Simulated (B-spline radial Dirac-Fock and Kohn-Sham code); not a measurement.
## X-ray scattering factor of Hs⁸⁷⁺

System: hassium as Hs⁸⁷⁺, configuration [Ar] 3d3 (predicted ground configuration).

Calculated with an atomic code on a B-spline grid, using configuration-average Dirac-Fock orbitals. f₀ is the Fourier transform of the spherical electron density, S the Waller-Hartree incoherent function, and s = sin θ/λ. The electron scattering factor follows from the Mott-Bethe formula f_e = 0.023934 Å⁻¹·(Z − f₀)/s².

```
s (Å⁻¹)      f₀      S  f_e (Å)
      0  21.000  0.000        –
   0.07  20.994  0.007  424.982
   0.08  20.992  0.009  325.384
    0.1  20.987  0.013  208.257
   0.12  20.981  0.019  144.632
   0.14  20.975  0.026  106.269
   0.16  20.967  0.034   81.369
   0.19  20.953  0.048   57.711
   0.23  20.931  0.070   39.393
   0.27  20.905  0.097   28.594
   0.31  20.875  0.127   21.699
   0.37  20.823  0.181   15.241
   0.43  20.761  0.243   11.292
   0.51  20.666  0.340    8.036
    0.6  20.539  0.467    5.815
   0.71  20.359  0.648    4.161
   0.84  20.111  0.894    2.981
   0.99  19.781  1.219    2.154
   1.16  19.354  1.632    1.577
   1.37  18.758  2.198    1.138
   1.61  18.001  2.900    0.831
    1.9  17.004  3.795    0.603
   2.24  15.770  4.867    0.440
```

f₀ starts at the number of electrons, 21. The sum of ⟨r²⟩ over the electrons is 0.1766 bohr². For an ion f_e diverges as s goes to zero, because of the net charge.
